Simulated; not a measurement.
```yaml
crystal:
  periodic: [false, false, false]
  atoms:
    - {symbol: C, position_ang: [-4.514215, 0.670107, 2.039277]}
    - {symbol: C, position_ang: [-4.356289, -0.552611, 1.131875]}
    - {symbol: C, position_ang: [-3.398132, -0.351131, -0.050996]}
    - {symbol: C, position_ang: [-1.935738, -0.111360, 0.338027]}
    - {symbol: C, position_ang: [-0.993726, 0.025804, -0.861052]}
    - {symbol: C, position_ang: [0.467610, 0.266809, -0.474060]}
    - {symbol: C, position_ang: [1.412880, 0.382754, -1.674442]}
    - {symbol: C, position_ang: [2.872098, 0.697780, -1.316664]}
    - {symbol: C, position_ang: [3.578402, -0.399695, -0.511802]}
    - {symbol: C, position_ang: [5.027150, -0.061174, -0.166509]}
    - {symbol: S, position_ang: [5.958839, -1.373645, 0.718728]}
    - {symbol: Ag, position_ang: [4.590274, -1.817806, 2.564472]}
    - {symbol: H, position_ang: [-5.251783, 0.483923, 2.846011]}
    - {symbol: H, position_ang: [-3.559538, 0.952966, 2.528366]}
    - {symbol: H, position_ang: [-4.864766, 1.553936, 1.465171]}
    - {symbol: H, position_ang: [-4.009321, -1.421272, 1.735847]}
    - {symbol: H, position_ang: [-5.353716, -0.843348, 0.736768]}
    - {symbol: H, position_ang: [-3.449192, -1.243687, -0.713275]}
    - {symbol: H, position_ang: [-3.755658, 0.502174, -0.672009]}
    - {symbol: H, position_ang: [-1.854368, 0.803348, 0.966303]}
    - {symbol: H, position_ang: [-1.587513, -0.949476, 0.984767]}
    - {symbol: H, position_ang: [-1.345291, 0.857918, -1.512744]}
    - {symbol: H, position_ang: [-1.061130, -0.891245, -1.489751]}
    - {symbol: H, position_ang: [0.801696, -0.558075, 0.193844]}
    - {symbol: H, position_ang: [0.538478, 1.194756, 0.138848]}
    - {symbol: H, position_ang: [1.030449, 1.175235, -2.354957]}
    - {symbol: H, position_ang: [1.374576, -0.561755, -2.263294]}
    - {symbol: H, position_ang: [2.911831, 1.654794, -0.747883]}
    - {symbol: H, position_ang: [3.442959, 0.880638, -2.253572]}
    - {symbol: H, position_ang: [3.034673, -0.588393, 0.443416]}
    - {symbol: H, position_ang: [3.550964, -1.362091, -1.068064]}
    - {symbol: H, position_ang: [5.614762, 0.091285, -1.099809]}
    - {symbol: H, position_ang: [5.082754, 0.892547, 0.399153]}
basis:
  gaussian: {orbitals: def2-TZVP}
magnetization: {spin_polarized: true, initial_magnetization: 2}
hamiltonian: {xc: pbe0, dispersion: d4}
scf: {omitted_lower_state_checks: [starts]}
output: {orbitals: {seedname: orbitals}}
```

```sh
$ dft run in.yaml --threads 4 --pin off --events-out ev --progress --plain --max-ram 6963MiB
```

**Question.** Does this run fit into the memory that it is given?

**Answer.** No. It has 513 basis functions, and the program plans for 8 GiB where 7 GiB are given.

Time and hardware: the PBE0-D4/def2-TZVP single point behind this (33 atoms in its input) lasted 12 s of wall time on 4 threads of Arm Neoverse V2. The host was shared, and the program was a development build.
